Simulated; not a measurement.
Task: All-electron calculation, Dirac Kohn-Sham, BLYP, spin-unpolarised, spherical densities, finite nucleus; open shells fill j = l - 1/2 first; Fermi nuclear charge, rms radius of each element as measured or else 0.836 A^(1/3) + 0.57 fm. Program: a radial shooting solver on a logarithmic mesh with Libxc functionals. Each species is in its NIST ground configuration. Rank Nb+, Db+, Ta+, V+ by Delta-SCF ionisation energy (eV), largest first.

Result: Db+ 16.748, Ta+ 14.943, V+ 14.879, Nb+ 14.029.

Cost: 8 timed runs behind this took 0.08 to 0.18 s of wall time each (median 0.12 s), on one thread (processor not recorded).
